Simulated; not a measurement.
Values are calculated unless marked as measured or tabulated.
Species: Ga3+. Configuration: [Ar] 4s(up 0.5, down 0.5) 3d(up 5, down 4) (fractional occupations, a model configuration).

Code: a radial shooting solver on a logarithmic mesh with Libxc functionals. Model: non-relativistic Kohn-Sham, SCAN, spin-polarised, spherical densities, point nucleus; meta-GGA in the generalised Kohn-Sham scheme.

Energy parts (hartree):
part                       energy
total                 -1922.15903
kinetic                1920.95284
electron-nucleus      -4557.47769
Hartree                 788.24641
exchange-correlation    -73.88059

Orbitals (lengths in bohr, moments of r in powers of bohr; r(90%) holds 90 % of the orbital's charge):
orbital,occ.,eigenvalue (hartree),r(90%),<r^4>
1s up,1,-373.5746,0.0880,0.00002734
1s down,1,-373.5742,0.0880,0.00002734
2s up,1,-47.39532,0.342,0.005763
2s down,1,-47.35540,0.342,0.005750
2p up,3,-42.09567,0.314,0.004115
2p down,3,-42.06662,0.313,0.004103
3s up,1,-7.06303,0.978,0.3929
3s down,1,-7.00040,0.980,0.3958
3p up,3,-5.31348,1.03,0.4887
3p down,3,-5.25051,1.04,0.4945
3d up,5,-2.32178,1.25,1.118
3d down,4,-2.25908,1.26,1.176
4s up,0.5,-1.42926,2.80,26.01
4s down,0.5,-1.41837,2.81,26.63

The highest occupied level is 4s down at -38.596 eV. The electron density at the nucleus is 2.04e+04 e/bohr^3. Virial ratio -V/T = 2.00063. Summed over all electrons, <r^2> = 15.12 bohr^2, which gives a Langevin (diamagnetic) susceptibility term of -12 x 10^-6 cm^3/mol. The spin density at the nucleus is -0.1292 e/bohr^3 (1s -0.0162, 2s -0.9802, 3s 0.6896, 4s 0.1776), a Fermi contact field of -6.77 T. The density falls to 0.001 e/bohr^3 at r = 3.11 bohr. Spin moment in Bohr magnetons: 1.

Run time: the run behind this took 0.41 s (wall time) on one thread (processor not recorded).
